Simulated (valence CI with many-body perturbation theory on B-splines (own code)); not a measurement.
**Forbidden lines of Es XXXIV**

Calculated by configuration interaction combined with many-body perturbation theory (CI+MBPT): six valence electrons over a frozen Dirac-Fock core [Kr] 4d10 4f14, a basis of 9 s, 9 p, 8 d, 6 f, 3 g, 1 h functions for each j, with the one-electron correlation potential Σ1, the two-electron term Σ2, the three-electron term Σ3, Breit, model QED; selected CI, second order for the rest, scaled by the run's own slope (own B-spline code, finite nucleus).

No measured spectrum was set against this ion. As an estimate, large intervals hold to a few tenths of a per cent, small ones and those within an open d or f shell to about a per cent. Among the levels kept, up to 310 cm⁻¹ of a level comes from second order outside the variational space, and about a tenth of that is noise between levels of different J, which matters for small intervals. The list stops below the first excitations out of the core.

Lines 1 to 9 of 9 in falling wavelength, among levels below 1831500 cm⁻¹, chosen from the decays that carry over 1 % of a level's rate. Wavelengths and rates use the calculated energies. Electric multipoles are in the length gauge, E1 and E2 with the static RPA response of the core. Weak lines are less certain than strong ones. Lines between different terms over intervals too small for the method are left out, as are lines whose strength nearly cancels.

Levels are named by their leading jj configuration (3d3/2^4 stands for four electrons in 3d with j = 3/2), which in mixed levels can hold well under half, so a name can repeat and another be missing.

```json
{"λ vac (Å)": "1985", "Upper": "(5s^2 5p1/2^2 5p3/2^2) J=0", "Lower": "(5s^2 5p1/2^2 5p3/2^2) J=2", "Type": "E2", "A (s⁻¹)": "4.43e+00", "Branch %": "100.0"}
{"λ vac (Å)": "680.1", "Upper": "(5s^2 5p1/2^2 5p3/2 5d5/2) J=4", "Lower": "(5s^2 5p1/2^2 5p3/2 5d3/2) J=3", "Type": "M1", "A (s⁻¹)": "3.74e+04", "Branch %": "85.5"}
{"λ vac (Å)": "118.2", "Upper": "(5s^2 5p1/2 5p3/2^3) J=1", "Lower": "(5s^2 5p1/2^2 5p3/2^2) J=0", "Type": "M1", "A (s⁻¹)": "3.59e+06", "Branch %": "23.3"}
{"λ vac (Å)": "114.9", "Upper": "(5s^2 5p1/2 5p3/2^3) J=2", "Lower": "(5s^2 5p1/2^2 5p3/2^2) J=0", "Type": "E2", "A (s⁻¹)": "5.43e+05", "Branch %": "5.9"}
{"λ vac (Å)": "111.5", "Upper": "(5s^2 5p1/2 5p3/2^3) J=1", "Lower": "(5s^2 5p1/2^2 5p3/2^2) J=2", "Type": "M1", "A (s⁻¹)": "1.02e+07", "Branch %": "66.5"}
{"λ vac (Å)": "111.5", "Upper": "(5s^2 5p1/2 5p3/2^3) J=1", "Lower": "(5s^2 5p1/2^2 5p3/2^2) J=2", "Type": "E2", "A (s⁻¹)": "1.58e+06", "Branch %": "10.2"}
{"λ vac (Å)": "108.6", "Upper": "(5s^2 5p1/2 5p3/2^3) J=2", "Lower": "(5s^2 5p1/2^2 5p3/2^2) J=2", "Type": "M1", "A (s⁻¹)": "6.30e+06", "Branch %": "68.2"}
{"λ vac (Å)": "108.6", "Upper": "(5s^2 5p1/2 5p3/2^3) J=2", "Lower": "(5s^2 5p1/2^2 5p3/2^2) J=2", "Type": "E2", "A (s⁻¹)": "2.39e+06", "Branch %": "25.9"}
{"λ vac (Å)": "85.03", "Upper": "(5s^2 5p1/2^2 5p3/2 5d5/2) J=4", "Lower": "(5s^2 5p1/2^2 5p3/2^2) J=2", "Type": "M2", "A (s⁻¹)": "6.13e+03", "Branch %": "14.0"}
```

Cost: the calculation behind this took 6.9 min (wall time) on one thread of Intel Xeon at 2.3 GHz. The host was shared with other jobs.
